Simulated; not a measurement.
Species: C2H3BCl, SMILES `C=C[B-]Cl` (charge -1, multiplicity 3).

Q: Give a relaxed geometry from B3LYP-D3(BJ)/def2-TZVPD.

A: This is not unique; one that fits is the end point of this relaxation (other conformers can exist; outside a Z-matrix the atoms follow the SMILES, hydrogens last).
Z-matrix (Å, degrees):
```
C
C 1 1.3888
H 2 1.0853 1 121.89
H 2 1.0855 3 116.62 1 179.98
H 1 1.0975 2 114.79 3 -0.02
B 1 1.4809 5 115.37 2 179.98
Cl 6 1.8427 1 124.90 5 0.01
```
